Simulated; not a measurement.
Results of a calculation; reference values are marked as such.
Nb39+, configuration 1s1.75 2p0.25 (fractional occupations, a model configuration).

Code: a radial shooting solver on a logarithmic mesh with Libxc functionals. Model: Dirac Kohn-Sham, PBE, spin-unpolarised, spherical densities, finite nucleus; open shells fill j = l - 1/2 first; Fermi nuclear charge, rms radius 4.324 fm.

Energy parts (hartree):
total: -1537.08440
kinetic: 1610.92557
electron-nucleus: -3170.18305
Hartree: 44.96615
exchange-correlation: -22.79308

Orbitals (lengths in bohr, moments of r in powers of bohr; r(max) is where P^2 peaks):
| orbital | occ. | eigenvalue (hartree) | <r> | <r^4> | r(max) | small-component weight |
|---|---|---|---|---|---|---|
| 1s1/2 | 1.75 | -827.5317 | 0.03577 | 7.606e-06 | 0.02339 | 2.26e-02 |
| 2s1/2 | 0 | -202.6297 | 0.1448 | 0.001003 | 0.1260 | 5.48e-03 |
| 2p1/2 | 0.25 | -200.3836 | 0.1210 | 0.0005982 | 0.09612 | 5.43e-03 |
| 2p3/2 | 0 | -195.8704 | 0.1247 | 0.0006586 | 0.09942 | 5.30e-03 |
| 3p1/2 | 0 | -87.86700 | 0.3073 | 0.01786 | 0.2945 | 2.38e-03 |
| 3p3/2 | 0 | -86.53073 | 0.3126 | 0.01901 | 0.3000 | 2.34e-03 |

The highest occupied level is 2p1/2 at -5452.7 eV. The configuration is held as typed, so some empty levels lie below it. The density falls to 0.001 e/bohr^3 at r = 0.41 bohr. Summed over all electrons, <r^2> = 0.007442 bohr^2, which gives a Langevin (diamagnetic) susceptibility term of -0.00589 x 10^-6 cm^3/mol.

The run behind this needed 0.04 s of wall time on one thread (processor not recorded).
